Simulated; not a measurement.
All-electron atom: Lr IV in [Rn] 5f13 6f1 (not the ground configuration). Calculated with a radial shooting solver on a logarithmic mesh with Libxc functionals: scalar-relativistic Kohn-Sham, exchange-only PBE, spin-polarised, spherical densities, point nucleus; open shells are filled with parallel spins first (spin-orbit coupling, left out, can overturn this in heavy ions).

Unscreened Slater integrals over Kohn-Sham orbitals (eV). They are taken over the spin-up orbitals. Empty in this configuration: 7s.

F0(6f,6f): 5.6065
F2(6f,6f): 3.0835
F4(6f,6f): 2.0623
F6(6f,6f): 1.5270
F0(6f,5f): 7.1677
F2(6f,5f): 0.84524
F4(6f,5f): 0.29103
F6(6f,5f): 0.16913
G0(6f,5f): 0.19407
G2(6f,5f): 0.21052
G4(6f,5f): 0.16231
G6(6f,5f): 0.12666
F0(6f,6p): 7.0330
F2(6f,6p): 1.4411
G2(6f,6p): 0.30389
G4(6f,6p): 0.22732
F0(6f,6s): 7.1042
G3(6f,6s): 0.092215
F0(6f,7s): 6.6077
G3(6f,7s): 1.9761
F0(5f,5f): 25.926
F2(5f,5f): 12.955
F4(5f,5f): 8.5053
F6(5f,5f): 6.2648
F0(5f,6p): 19.466
F2(5f,6p): 8.2346
G2(5f,6p): 4.8579
G4(5f,6p): 3.6708
F0(5f,6s): 22.853
G3(5f,6s): 6.7480
F0(5f,7s): 11.334
G3(5f,7s): 0.65057
F0(6p,6p): 16.886
F2(6p,6p): 9.2631
F0(6p,6s): 18.567
G1(6p,6s): 11.186
F0(6p,7s): 10.783
G1(6p,7s): 1.3296
F0(6s,6s): 21.176
F0(6s,7s): 11.112
G0(6s,7s): 0.51788
F0(7s,7s): 8.9989

Derived for the open shells (J is the average intra-shell exchange parameter used in DFT+U). 5f: F4/F2 = 0.657, F6/F2 = 0.484, J = (286 F2 + 195 F4 + 250 F6)/6435 = 1.077 eV. 6f: F4/F2 = 0.669, F6/F2 = 0.495, J = (286 F2 + 195 F4 + 250 F6)/6435 = 0.2589 eV.

Run time: the calculation behind this took 0.33 s of wall time on one thread (processor not recorded).
